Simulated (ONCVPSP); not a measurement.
# An all-electron radial function and its pseudo partner (Cm)

Columns: radius, all-electron u(r) and pseudo u(r) of the 6p shell (level -39.80 eV) of curium in the configuration [Xe] 4f14 5d10 5f7 6s2 6p6 6d1; PBE, scalar-relativistic, ONCV scheme, ONCVPSP 4.0.1.

```json
{"r (bohr)": "0.155", "all-electron": "-0.0271", "pseudo": "0.0225"}
{"r (bohr)": "0.310", "all-electron": "0.2173", "pseudo": "0.0880"}
{"r (bohr)": "0.465", "all-electron": "-0.3651", "pseudo": "0.1901"}
{"r (bohr)": "0.620", "all-electron": "-0.4487", "pseudo": "0.3185"}
{"r (bohr)": "0.775", "all-electron": "-0.1140", "pseudo": "0.4595"}
{"r (bohr)": "0.930", "all-electron": "0.3012", "pseudo": "0.5975"}
{"r (bohr)": "1.085", "all-electron": "0.6264", "pseudo": "0.7172"}
{"r (bohr)": "1.240", "all-electron": "0.8232", "pseudo": "0.8058"}
{"r (bohr)": "1.395", "all-electron": "0.9088", "pseudo": "0.8552"}
{"r (bohr)": "1.550", "all-electron": "0.9142", "pseudo": "0.8636"}
{"r (bohr)": "1.705", "all-electron": "0.8684", "pseudo": "0.8347"}
{"r (bohr)": "1.860", "all-electron": "0.7938", "pseudo": "0.7766"}
{"r (bohr)": "2.015", "all-electron": "0.7062", "pseudo": "0.6997"}
{"r (bohr)": "2.170", "all-electron": "0.6159", "pseudo": "0.6143"}
{"r (bohr)": "2.325", "all-electron": "0.5290", "pseudo": "0.5288"}
{"r (bohr)": "2.480", "all-electron": "0.4490", "pseudo": "0.4489"}
{"r (bohr)": "2.635", "all-electron": "0.3775", "pseudo": "0.3775"}
{"r (bohr)": "2.790", "all-electron": "0.3150", "pseudo": "0.3150"}
{"r (bohr)": "2.945", "all-electron": "0.2612", "pseudo": "0.2612"}
{"r (bohr)": "3.100", "all-electron": "0.2155", "pseudo": "0.2155"}
{"r (bohr)": "3.255", "all-electron": "0.1769", "pseudo": "0.1769"}
{"r (bohr)": "3.410", "all-electron": "0.1447", "pseudo": "0.1447"}
{"r (bohr)": "3.565", "all-electron": "0.1180", "pseudo": "0.1180"}
{"r (bohr)": "3.720", "all-electron": "0.0959", "pseudo": "0.0959"}
{"r (bohr)": "3.875", "all-electron": "0.0777", "pseudo": "0.0777"}
{"r (bohr)": "4.030", "all-electron": "0.0628", "pseudo": "0.0628"}
```

**Question.** How many radial nodes do the two functions have?

**Answer.** The all-electron 6p function has n − l − 1 = 4 (the table is too coarse to show those close to the nucleus); the pseudo-wave has 0, since the states of the same l below it are removed with the core.

**Question.** At about which radius was the pseudo-wave matched?

**Answer.** 2.50 bohr. The columns agree to 0.0005 from 2.33 bohr on; several derivatives are matched, so the curves merge somewhat inside the radius.

**Question.** Where does each function peak?

**Answer.** Outermost all-electron maximum near 1.55 bohr, pseudo maximum near 1.55 bohr (to the table’s step).

**Question.** Is the pseudo-wave norm-conserving?

**Answer.** Yes: the ONCV scheme keeps the norm inside the radius equal to the all-electron one, which fixes the energy derivative of the logarithmic derivative at the level.

Cost: the ONCVPSP run behind this took 3.9 s on one thread (processor not recorded).
